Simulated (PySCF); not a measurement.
A series of related molecules.

All values: PBE0/def2-SVPD (PySCF) at GFN2-xTB geometries, gas phase, one conformer each. Core orbitals are frozen in the response; Δα² is half the sum of the squared differences of the principal polarisabilities.

Question: Rank by HOMO energy, lowest first.
A. `FCSC1=C(F)C1`
B. `COCSC1=C(F)C1`
C. `CC(=O)CSC1=C(F)C1`

Answer: A (-6.62 eV), C (-6.45 eV), B (-6.27 eV).

All values together:

```csv
SMILES,change,formula,μ (D),HOMO (eV),LUMO (eV),α (Å³),Δα (Å³),electrons,α per electron (Å³)
CSC1=C(F)C1,parent,C4H5FS,1.12,-6.22,0.22,10.21,4.90,54,0.189
O=C(O)CSC1=C(F)C1,H on C replaced by COOH,C5H5FO2S,2.66,-6.44,-0.95,12.79,5.17,76,0.168
FCSC1=C(F)C1,H on C replaced by F,C4H4F2S,2.21,-6.62,-0.11,10.32,5.05,62,0.167
CC(=O)CSC1=C(F)C1,H on C replaced by COCH3,C6H7FOS,2.87,-6.45,-1.04,13.77,3.95,76,0.181
COCSC1=C(F)C1,H on C replaced by OCH3,C5H7FOS,1.85,-6.27,0.17,12.80,4.74,70,0.183
```

Conformers: `[CH3:1][S:2][C:3]1=[C:4]([F:5])[CH2:6]1` with C1–S2–C3–C4 0°; `[O:1]=[C:2]([OH:3])[CH2:4][S:5][C:6]1=[C:7]([F:8])[CH2:9]1` with O1–C2–O3–H 2°, O1–C2–C4–S5 -87°, C2–C4–S5–C6 74°, C4–S5–C6–C7 -162°; `[F:1][CH2:2][S:3][C:4]1=[C:5]([F:6])[CH2:7]1` with F1–C2–S3–C4 -74°, C2–S3–C4–C5 168°; `[CH3:1][C:2](=[O:3])[CH2:4][S:5][C:6]1=[C:7]([F:8])[CH2:9]1` with C1–C2–C4–S5 48°, C2–C4–S5–C6 69°, C4–S5–C6–C7 6°; `[CH3:1][O:2][CH2:3][S:4][C:5]1=[C:6]([F:7])[CH2:8]1` with C1–O2–C3–S4 -70°, O2–C3–S4–C5 -64°, C3–S4–C5–C6 -7°.

Give the shifts from the parent, `CSC1=C(F)C1`.

```tsv
SMILES	change in μ (D)	change in HOMO (eV)	change in LUMO (eV)	change in mean α (Å³)
O=C(O)CSC1=C(F)C1	+1.54	-0.22	-1.17	+2.58
FCSC1=C(F)C1	+1.09	-0.40	-0.33	+0.11
CC(=O)CSC1=C(F)C1	+1.75	-0.23	-1.26	+3.56
COCSC1=C(F)C1	+0.73	-0.05	-0.05	+2.59
```

Cost: 5 timed runs behind this (TDDFT PBE0/def2-SVPD; inputs of 11 to 16 atoms) needed 23 to 85 s of wall time each (median 50 s), on one thread of Arm Neoverse N1 or Arm Neoverse V2. The hosts were shared, so the times are rough.
